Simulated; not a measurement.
Problem. The plutonium ion Pu4+ is in [Rn] 5f(5/2: 4, 7/2: 0). All-electron calculation, Dirac Kohn-Sham, BLYP, spin-unpolarised, spherical densities, finite nucleus; Fermi nuclear charge, rms radius of each element as measured or else 0.836 A^(1/3) + 0.57 fm. Program: a radial shooting solver on a logarithmic mesh with Libxc functionals. Sub-shells are occupied by j as written (lower j first in brackets). One electron is removed from 6s1/2, 6p1/2, 6p3/2, 5f5/2 in turn, with full relaxation. Which removal costs least, and what does each cost?

Solution. 5f5/2 50.998 eV; 6p3/2 63.818 eV; 6p1/2 75.811 eV; 6s1/2 96.013 eV. The 5f5/2 electron leaves first.

Cost: 5 timed runs behind this took 0.14 to 0.15 s of wall time each (median 0.14 s), on one thread (processor not recorded).
